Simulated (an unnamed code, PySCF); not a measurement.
Gas-phase reaction R1 → P1 + P2, each structure at its B3LYP-D3(BJ)/def2-SVP stationary point, reached from a drawn start (curvature not checked).
R1: H12Si5 (SMILES [SiH3][Si]([SiH3])([SiH3])[SiH3]), charge 0, multiplicity 1.
P1, SiH2 (SMILES [SiH2]) (charge 0, multiplicity 1):
```xyz
3

Si     0.61097    -0.13497    -0.34443
H     -0.83989     0.09510    -0.78666
H      0.22882     0.03998     1.13099
```
P2: H10Si4 (SMILES [SiH3][SiH]([SiH3])[SiH3]), charge 0, multiplicity 1.

```csv
level,reaction energy (kcal/mol),"minus MP2/CBS(cc-pV(T+d)Z, cc-pV(Q+d)Z) + ΔCCSD(T)/cc-pV(T+d)Z"
HF/cc-pV(T+d)Z,53.05,-8.35
HF/cc-pV(Q+d)Z,53.12,-8.28
PBE-D4/def2-TZVPP,64.79,3.40
BLYP/def2-TZVPP,52.79,-8.60
B3LYP-D3(BJ)/def2-TZVPP,61.03,-0.36
PBE0/def2-TZVPP,63.50,2.11
PBE0-D4/def2-TZVPP,66.22,4.83
wB97X-V/def2-TZVPP,63.35,1.95
MP2/cc-pV(D+d)Z,61.73,0.34
MP2/cc-pV(T+d)Z,64.51,3.11
MP2/cc-pV(Q+d)Z,65.50,4.10
SCS-MP2/cc-pV(D+d)Z,58.03,-3.36
CCSD(T)/cc-pV(T+d)Z,59.73,-1.66
"MP2/CBS(cc-pV(T+d)Z, cc-pV(Q+d)Z) + ΔCCSD(T)/cc-pV(T+d)Z",61.40,0.00
```

 The comparison column counts from a level with limits of its own.

P less R. No zero-point or thermal terms.

Frozen-core correlation throughout. CBS: X⁻³ extrapolation of the correlation energy, Hartree–Fock from the larger set.

Codes used: unnamed code (Gaussian basis) for Hartree–Fock, density functionals and correlated methods; PySCF for the D3/D4 terms. No computed number here is a measurement.

The unnamed code is a quantum-chemistry and plane-wave program.
